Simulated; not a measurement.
# Molecular dynamics of H$_{6}$NSe, charge +1

Input file:

```yaml
crystal:
  periodic: [false, false, false]
  atoms:
    - { symbol: "N", position_ang: [0.014634, 0.233962, -1.295222] }
    - { symbol: H, position_ang: [-0.464596, 1.144111, -1.412164] }
    - { symbol: H, position_ang: [0.162684, 0.018451, -0.228022] }
    - { symbol: H, position_ang: [0.934523, 0.272917, -1.769418] }
    - { symbol: H, position_ang: [-0.55903, -0.509384, -1.731385] }
    - { symbol: Se, position_ang: [0.616163, -0.436926, 1.89778] }
    - { symbol: H, position_ang: [-0.199196, 0.672695, 2.458179] }
    - { symbol: H, position_ang: [-0.505182, -1.395925, 2.080351] }
total_charge: 1
basis:
  gaussian: { orbitals: def2-SVP }
hamiltonian:
  xc: pbe
  dispersion: d4
md:
  timestep: 0.25
  n_steps: 150
  ensemble: nve
  temperature: 500.0
  initial_velocities: maxwell_boltzmann
  seed: 445043
  masses: [{ species: H, mass: 10.0 }]
scf:
  lower_state_search: "off"
```

Launched with:

```bash
$ dft run input.yaml --threads 1 --pin off --max-ram 2048MiB --backend cpu --events-out ev --progress --plain --runs-dir out
```

It starts from a relaxed structure.

Output, in part (one step line in 6, the closing report, with atoms numbered from 0):

```
md step     0: t =     0.00 fs  T =   500.0 K  F+E_penalty+E_count = -66909.95481866 eV  E_kin = 0.387780 eV  conserved = -66909.56703866 eV  (17 SCF iters)
md step     6: t =     1.50 fs  T =   482.9 K  F+E_penalty+E_count = -66909.94155227 eV  E_kin = 0.374520 eV  conserved = -66909.56703242 eV  (20 SCF iters)
md step    12: t =     3.00 fs  T =   437.4 K  F+E_penalty+E_count = -66909.90622792 eV  E_kin = 0.339215 eV  conserved = -66909.56701304 eV  (20 SCF iters)
md step    18: t =     4.50 fs  T =   377.4 K  F+E_penalty+E_count = -66909.85966202 eV  E_kin = 0.292671 eV  conserved = -66909.56699062 eV  (13 SCF iters)
md step    24: t =     6.00 fs  T =   318.7 K  F+E_penalty+E_count = -66909.81416899 eV  E_kin = 0.247192 eV  conserved = -66909.56697716 eV  (12 SCF iters)
md step    30: t =     7.50 fs  T =   271.1 K  F+E_penalty+E_count = -66909.77723187 eV  E_kin = 0.210254 eV  conserved = -66909.56697751 eV  (12 SCF iters)
md step    36: t =     9.00 fs  T =   234.5 K  F+E_penalty+E_count = -66909.74886092 eV  E_kin = 0.181875 eV  conserved = -66909.56698624 eV  (12 SCF iters)
md step    42: t =    10.50 fs  T =   202.8 K  F+E_penalty+E_count = -66909.72428845 eV  E_kin = 0.157295 eV  conserved = -66909.56699379 eV  (12 SCF iters)
md step    48: t =    12.00 fs  T =   170.6 K  F+E_penalty+E_count = -66909.69932877 eV  E_kin = 0.132336 eV  conserved = -66909.56699314 eV  (12 SCF iters)
md step    54: t =    13.50 fs  T =   138.3 K  F+E_penalty+E_count = -66909.67425689 eV  E_kin = 0.107273 eV  conserved = -66909.56698350 eV  (12 SCF iters)
md step    60: t =    15.00 fs  T =   112.3 K  F+E_penalty+E_count = -66909.65404087 eV  E_kin = 0.087070 eV  conserved = -66909.56697105 eV  (13 SCF iters)
md step    66: t =    16.50 fs  T =   101.2 K  F+E_penalty+E_count = -66909.64541265 eV  E_kin = 0.078450 eV  conserved = -66909.56696288 eV  (13 SCF iters)
md step    72: t =    18.00 fs  T =   110.6 K  F+E_penalty+E_count = -66909.65277348 eV  E_kin = 0.085809 eV  conserved = -66909.56696453 eV  (13 SCF iters)
md step    78: t =    19.50 fs  T =   139.6 K  F+E_penalty+E_count = -66909.67523763 eV  E_kin = 0.108262 eV  conserved = -66909.56697590 eV  (12 SCF iters)
md step    84: t =    21.00 fs  T =   179.8 K  F+E_penalty+E_count = -66909.70646207 eV  E_kin = 0.139470 eV  conserved = -66909.56699222 eV  (12 SCF iters)
md step    90: t =    22.50 fs  T =   219.7 K  F+E_penalty+E_count = -66909.73741533 eV  E_kin = 0.170410 eV  conserved = -66909.56700572 eV  (20 SCF iters)
md step    96: t =    24.00 fs  T =   249.7 K  F+E_penalty+E_count = -66909.76070369 eV  E_kin = 0.193694 eV  conserved = -66909.56700982 eV  (20 SCF iters)
md step   102: t =    25.50 fs  T =   267.2 K  F+E_penalty+E_count = -66909.77425000 eV  E_kin = 0.207248 eV  conserved = -66909.56700248 eV  (21 SCF iters)
md step   108: t =    27.00 fs  T =   277.5 K  F+E_penalty+E_count = -66909.78218934 eV  E_kin = 0.215200 eV  conserved = -66909.56698898 eV  (12 SCF iters)
md step   114: t =    28.50 fs  T =   290.0 K  F+E_penalty+E_count = -66909.79191945 eV  E_kin = 0.224940 eV  conserved = -66909.56697942 eV  (12 SCF iters)
md step   120: t =    30.00 fs  T =   311.5 K  F+E_penalty+E_count = -66909.80860369 eV  E_kin = 0.241622 eV  conserved = -66909.56698192 eV  (12 SCF iters)
md step   126: t =    31.50 fs  T =   340.2 K  F+E_penalty+E_count = -66909.83083626 eV  E_kin = 0.263840 eV  conserved = -66909.56699612 eV  (13 SCF iters)
md step   132: t =    33.00 fs  T =   366.0 K  F+E_penalty+E_count = -66909.85086364 eV  E_kin = 0.283850 eV  conserved = -66909.56701342 eV  (21 SCF iters)
md step   138: t =    34.50 fs  T =   376.8 K  F+E_penalty+E_count = -66909.85923680 eV  E_kin = 0.292214 eV  conserved = -66909.56702330 eV  (21 SCF iters)
md step   144: t =    36.00 fs  T =   365.6 K  F+E_penalty+E_count = -66909.85052646 eV  E_kin = 0.283506 eV  conserved = -66909.56702006 eV  (20 SCF iters)
md step   150: t =    37.50 fs  T =   334.6 K  F+E_penalty+E_count = -66909.82647807 eV  E_kin = 0.259472 eV  conserved = -66909.56700572 eV  (20 SCF iters)
Total energy: -66909.82650838 eV, -2458.8907710736 hartree
Atom 0 at     0.028392     0.250586    -1.241726 Å, force    -1.094387    -0.011495     0.205018 eV/Å
Atom 1 at    -0.549554     1.131373    -1.398723 Å, force     0.862566    -0.872620     0.142176 eV/Å
Atom 2 at     0.189966     0.006038    -0.177424 Å, force    -0.301303     0.412828     0.155524 eV/Å
Atom 3 at     0.960028     0.261587    -1.651213 Å, force     0.553140     0.465178    -0.586277 eV/Å
Atom 4 at    -0.468443    -0.568658    -1.634596 Å, force    -0.131356     0.127979    -0.170344 eV/Å
Atom 5 at     0.590638    -0.435158     1.844937 Å, force     0.263761     0.470827     0.483647 eV/Å
Atom 6 at    -0.080642     0.744593     2.537511 Å, force     0.098035    -0.687535    -0.355592 eV/Å
Atom 7 at    -0.499848    -1.409320     2.064360 Å, force    -0.250455     0.094839     0.125848 eV/Å
Dipole moment:    -0.508715     0.383235    -1.643536 e Å
```

The run went to its last step. The conserved energy stayed within 0.0096 meV per atom of its start (net change 0.0041 meV per atom), so the integration is sound. A run of 0.037 ps of so small a system gives no equilibrium averages. Limits of this set-up: the dipole of an ion depends on the origin.

The same pairs are bonded in the first frame and the last. Pairs count as bonded within 1.25 times the sum of covalent radii (0.12 Å more for H–H).

Last frame:

```xyz
8
Properties=species:S:1:pos:R:3
N 0.028 0.251 -1.242
H -0.550 1.131 -1.399
H 0.190 0.006 -0.177
H 0.960 0.262 -1.651
H -0.468 -0.569 -1.635
Se 0.591 -0.435 1.845
H -0.081 0.745 2.538
H -0.500 -1.409 2.064
```

Run time: 2.7 min on 1 thread of Arm Neoverse V1, with other jobs on the host, peak memory 0.095 GiB.
